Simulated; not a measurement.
The gradient vanishes at this geometry of H6O3Si3, reached from a start meant as H6O3Si3.

```xyz
12

Si     0.4581     0.9936     0.6249
O      0.6448    -0.3005     1.5548
Si     1.1809    -1.8617     0.7588
O     -0.4537     0.4102    -0.7983
Si    -0.4675    -1.4661    -0.9491
O     -0.5221     2.1736     1.2256
H      2.0810    -1.1552    -0.3040
H      1.6519     1.6385     0.0460
H     -1.2760     0.9024    -0.9847
H     -1.0534     1.9334     2.0020
H     -0.2910    -1.6379    -2.4336
H     -1.9532    -1.6304    -0.7423
```
Charge 0, spin multiplicity 1.

**Question.** Is this stationary point a minimum or a saddle point for PBE/def2-TZVP, restricted? Give the evidence from the Hessian.

**Answer.** Minimum. Harmonic wavenumbers (cm⁻¹): 88, 118, 178, 207, 227, 304, 323, 362, 370, 378, 485, 520, 582, 641, 652, 746, 786, 789, 820, 846, 887, 931, 990, 1029, 1836, 2087, 2112, 2268, 3645, 3752. Another start of this set ends 89.5 kcal/mol lower at this level (the intended structure, SMILES O1[SiH2]O[SiH2]O[SiH2]1; D3h).
